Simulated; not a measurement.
`[SiH3]O[SiH2][GeH3]` + CH₃OH → `CO[SiH2]O[SiH3]` + GeH₄ at 700 K and 1 bar (cleavage of the Si–Ge bond).

Gas-phase electronic energies from the program, PBE0-D4/def2-TZVP geometries. CBS: MP2 limit from def2 TZ/QZ plus the TZ coupled-cluster correction, frozen cores. This one scheme is used for every species. For Ge outer-core shells are correlated without core-valence functions, which leaves a few kJ/mol of doubt a bond. Scalar relativity is left out up to krypton. Each species was taken in one conformer, which may not be the lowest.

```tsv
species	CCSD(T)/CBS energy (Eh)	H − E (kJ/mol)	S (J/(mol·K))
`[SiH3]O[SiH2][GeH3]`	-2734.32644	279.3	556.8
CH₃OH	-115.61712	170.8	288.5
`CO[SiH2]O[SiH3]`	-771.48835	330.0	536.9
GeH₄	-2078.49493	112.9	267.3
```

H − E and S are ideal-gas, rigid-rotor, harmonic terms from PBE0-D4/def2-TZVP, for one conformer and one mirror image of each species. 1 Eh = 2625.50 kJ/mol, R = 8.31446 J/(mol·K).

Problem. By hand: ΔE, ΔH, ΔS and ΔG.

Solution. ΔE = (-771.48835) + (-2078.49493) − (-2734.32644) − (-115.61712) = -0.03972 Eh = -104.3 kJ/mol. Δ(H − E) = 330.0 + 112.9 − 279.3 − 170.8 = -7.2, so ΔH = -111.5 kJ/mol. ΔS = 536.9 + 267.3 − 556.8 − 288.5 = -41.1 J/(mol·K). ΔG = -111.5 − 700 × (-41.1)/1000 = -82.7 kJ/mol.

Problem. By hand: the equilibrium constant, and the temperature at which ΔG would vanish if ΔH and ΔS stayed fixed.

Solution. log₁₀ K = −ΔG/(RT ln 10) = 6.2. ΔG = 0 at ΔH/ΔS = 2713 K, far beyond where these terms or the molecules hold.

ΔH outweighs TΔS. A doubt of 5 kJ/mol in ΔE shifts log₁₀ K by 0.4 here. Other conformers and mirror images would add mixing entropy, several J/(mol·K) or more a flexible species. Modes under 60 cm⁻¹, often nearly free rotors, make the harmonic entropy too high. These are equilibria of isolated gas molecules and say nothing of rates. Largest T1 diagnostic: 0.012 (customary marks: 0.02 for closed shells, 0.045 for open ones).

Wall-clock times of runs on species here (5 to 13 atoms): PBE0-D4/def2-TZVP relaxation (4 runs), 2.5 s to 2.4 min each; PBE0-D4/def2-TZVP vibrational analysis (4 runs), 17 s to 3.6 min each. They ran on 2 to 4 threads of Arm Neoverse V1 or Intel Xeon Platinum 8259CL (where recorded). Some hosts were shared, and the program was a development build.
